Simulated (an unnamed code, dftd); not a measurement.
Species: C₂H₄F₂O, charge 0, singlet. C2H4F2O (2,2-difluoroethanol, SMILES OCC(F)F).
B3LYP-D3(BJ)/def2-TZVP minimum from the unnamed code:
```xyz
9

O     -1.4549     0.7351     0.9606
C     -0.9006    -0.3610     0.2571
C      0.5690    -0.0695     0.0593
F      1.1795    -1.1908    -0.4353
F      0.7435     0.9259    -0.8560
H     -2.4132     0.6549     0.9665
H     -1.3544    -0.4993    -0.7301
H     -0.9853    -1.2960     0.8223
H      1.0746     0.2265     0.9807
```

Wanted: atomisation energy (electronic, to ground-state atoms), in kcal/mol. UHF or UKS for unpaired electrons; spin-orbit terms are left out. CBS(X,Y): correlation extrapolated as X^-3, Hartree-Fock from the larger set. A bracket is a step between two methods taken in the basis named. The functionals are non-relativistic, so their misses hold any scalar relativity. '+ core + X2C': CCSD(T) terms for core correlation (cc-pwCVTZ) and scalar relativity (cc-pVTZ-DK). For partners of very few electrons the exact lower level stands in for a higher one.

Compared with CCSD(T)/CBS(cc-pVTZ,cc-pVQZ) + [CCSDT(Q) - CCSD(T)]/cc-pVDZ + core + X2C (unnamed code): 834.9 kcal/mol.

Rank these levels by how close they come to it, closest first: B3LYP-D4/def2-TZVPD (unnamed code + dftd4); r2SCAN/def2-TZVPD (unnamed code); PBE-D3(BJ)/def2-TZVPD (unnamed code + dftd3).

r2SCAN/def2-TZVPD (832.9 kcal/mol, difference -2.0), B3LYP-D4/def2-TZVPD (828.1 kcal/mol, difference -6.8), PBE-D3(BJ)/def2-TZVPD (858.7 kcal/mol, difference 23.8)
